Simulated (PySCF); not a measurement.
H2F4Ga2, singlet, at the geometry of the source list; DF-HF/def2-SVP in PySCF.

Here is a job for PySCF.
```python
from pyscf import gto, scf

mol = gto.M(
    atom='''
Ga    1.26510000    0.00000000    0.00000000
Ga   -1.26510000    0.00000000   -0.00000000
H    -0.00000000    1.33270000   -0.00000000
F     2.08290000   -0.00000000    1.52740000
F     2.08290000   -0.00000000   -1.52740000
H    -0.00000000   -1.33270000   -0.00000000
F    -2.08290000   -0.00000000    1.52740000
F    -2.08290000   -0.00000000   -1.52740000
''',
    basis='def2-svp',
    verbose=4,
    symmetry=True,
    symmetry_subgroup='D2',
)

mf = scf.RHF(mol)
mf = mf.density_fit(auxbasis='def2-universal-jkfit')
mf.kernel()
mf.analyze()
```

Question: Write the output that PySCF gives for this input, abridged.

Answer: 
```
Traceback (most recent call last):
  File "input.py", line 3, in <module>
  File "site-packages/pyscf/gto/mole.py", line 119, in M
  File "site-packages/pyscf/gto/mole.py", line 2621, in build
  File "site-packages/pyscf/gto/mole.py", line 2703, in _build_symmetry
  File "site-packages/pyscf/symm/geom.py", line 441, in as_subgroup
pyscf.lib.exceptions.PointGroupSymmetryError: D2 not in Ablien subgroup of D2h
```

The input was rejected before any calculation.
